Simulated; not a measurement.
Values are calculated unless marked as measured or tabulated.
Q: These are the eigenvalues of the occupied orbitals of an atom or ion with whole-number occupations (eV). Code: a radial shooting solver on a logarithmic mesh with Libxc functionals. Model: scalar-relativistic Kohn-Sham, PBE, spin-polarised, spherical densities, finite nucleus; Fermi nuclear charge, rms radius of each element as measured or else 0.836 A^(1/3) + 0.57 fm.

| orbital | eigenvalue |
|---|---|
| 1s up | -104145.0 |
| 1s down | -104145.0 |
| 2s up | -19162.10 |
| 2s down | -19162.08 |
| 2p up | -16158.72 |
| 2p down | -16158.70 |
| 3s up | -4772.129 |
| 3s down | -4772.109 |
| 3p up | -3927.876 |
| 3p down | -3927.854 |
| 3d up | -3142.646 |
| 3d down | -3142.625 |
| 4s up | -1189.373 |
| 4s down | -1189.340 |
| 4p up | -912.9763 |
| 4p down | -912.9408 |
| 4d up | -617.0591 |
| 4d down | -617.0196 |
| 4f up | -297.2386 |
| 4f down | -297.1959 |
| 5s up | -266.7481 |
| 5s down | -266.6569 |
| 5p up | -184.1770 |
| 5p down | -184.0895 |
| 5d up | -93.6603 |
| 5d down | -93.5068 |
| 6s up | -58.6639 |
| 6s down | -57.9639 |
| 6p up | -39.4174 |
| 6p down | -38.6297 |

Which element is it, and in what charge state? The configuration may be excited. Open shells, if any, are filled with parallel spins first.

A: Z = 88, radium, charge +3: Ra3+ in [Hg] 6p5. The list shows which subshells hold electrons but not how many an open one holds; the 1s level, -3827.3 hartree, gives Z - s = 87.5 by -(Z - s)^2/2, which with screening and relativity narrows Z to a few neighbours, and the depths of the outer levels then fix element, charge and occupations together.

Run time: the calculation behind this took 0.31 s of wall time on one thread (processor not recorded).
